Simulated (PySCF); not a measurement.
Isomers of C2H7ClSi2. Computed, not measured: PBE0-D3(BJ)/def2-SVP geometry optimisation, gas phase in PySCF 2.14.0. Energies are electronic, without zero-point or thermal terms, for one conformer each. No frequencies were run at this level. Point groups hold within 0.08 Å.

Question: Rank from lowest to highest electronic energy at this level (kJ/mol).
A. `[SiH3:1]/[CH:2]=[CH:3]\[SiH2:4][Cl:5]` with C2–C3–Si4–Cl5 -52°
B. `Cl[SiH]1C[SiH2]C1`
C. `[Cl:1][CH:2]1[SiH2:3][CH2:4][SiH2:5]1` with Cl1–C2–Si3–C4 -144°, C2–Si3–C4–Si5 20°, Si3–C4–Si5–C2 -20°, Cl1–C2–Si5–C4 144°
D. `[SiH3]/C=C(/[SiH3])Cl`
E. `[CH2:1]=[CH:2][SiH2:3][SiH2:4][Cl:5]` with C1–C2–Si3–Si4 111°, C2–Si3–Si4–Cl5 178°
F. `[SiH3]/C=C(\[SiH3])Cl`
G. `[SiH3:1]/[CH:2]=[CH:3]/[SiH2:4][Cl:5]` with C2–C3–Si4–Cl5 -2°

Answer: B (0.0), G (125.0), E (125.6), A (134.1), C (183.0), D (263.9), F (272.3).

As drawn, the lowest has a four-membered ring, which the highest lacks; the highest has a C=C bond outside aromatic rings, which the lowest lacks. Neighbours about 10 kJ/mol apart or less ([SiH3]/C=C/[SiH2]Cl and C=C[SiH2][SiH2]Cl; C=C[SiH2][SiH2]Cl and [SiH3]/C=C\[SiH2]Cl; [SiH3]/C=C(/[SiH3])Cl and [SiH3]/C=C(\[SiH3])Cl) can change places with a better method, another conformer or zero-point energy. [SiH3]/C=C/[SiH2]Cl and [SiH3]/C=C\[SiH2]Cl are stereoisomers, 9.1 kJ/mol apart in the conformers taken. [SiH3]/C=C(/[SiH3])Cl and [SiH3]/C=C(\[SiH3])Cl are stereoisomers, 8.4 kJ/mol apart in the conformers taken.

```
               SMILES       E (Eh)  E rel (kJ/mol)  dipole (D)  point group       A, B, C (MHz)
    Cl[SiH]1C[SiH2]C1  -1118.80323             0.0        1.54           Cs    5153, 1457, 1361
  [SiH3]/C=C/[SiH2]Cl  -1118.75561           125.0        1.33      near Cs  5527, 919.9, 803.5
    C=C[SiH2][SiH2]Cl  -1118.75538           125.6        2.36           C1  7683, 894.9, 847.2
  [SiH3]/C=C\[SiH2]Cl  -1118.75216           134.1        1.85           C1    3279, 1581, 1181
   ClC1[SiH2]C[SiH2]1  -1118.73351           183.0        2.26           Cs    3880, 1775, 1304
[SiH3]/C=C(/[SiH3])Cl  -1118.70273           263.9        1.22           Cs    3775, 1373, 1031
[SiH3]/C=C(\[SiH3])Cl  -1118.69950           272.3        0.79           Cs    3319, 1396, 1006
```

Q: How do the relative energies change in single points at B97-2/pcSseg-2 (no added dispersion term) on the same geometries?

A: 
| SMILES | PBE0-D3(BJ)/def2-SVP (kJ/mol) | B97-2/pcSseg-2 (kJ/mol) | shift |
| --- | --- | --- | --- |
| Cl[SiH]1C[SiH2]C1 | 0.0 | 0.0 | 0.0 |
| [SiH3]/C=C/[SiH2]Cl | 125.0 | 117.3 | -7.7 |
| C=C[SiH2][SiH2]Cl | 125.6 | 115.3 | -10.3 |
| [SiH3]/C=C\[SiH2]Cl | 134.1 | 132.2 | -1.9 |
| ClC1[SiH2]C[SiH2]1 | 183.0 | 184.0 | +1.0 |
| [SiH3]/C=C(/[SiH3])Cl | 263.9 | 262.6 | -1.3 |
| [SiH3]/C=C(\[SiH3])Cl | 272.3 | 268.9 | -3.4 |

Each column counts from its own lowest isomer. The lowest isomer stays, but the order above it changes; the largest shift is 10.3 kJ/mol.

Wall time of the runs with 12 atoms in the input: B97-2/pcSseg-2 NMR shielding (7 runs), 36 to 83 s each; PBE0-D3(BJ)/def2-SVP geometry optimisation (7 runs), 25 to 95 s each. They ran on one thread of various Arm Neoverse processors. This isn't a like-for-like benchmark. The hosts were shared with other jobs.
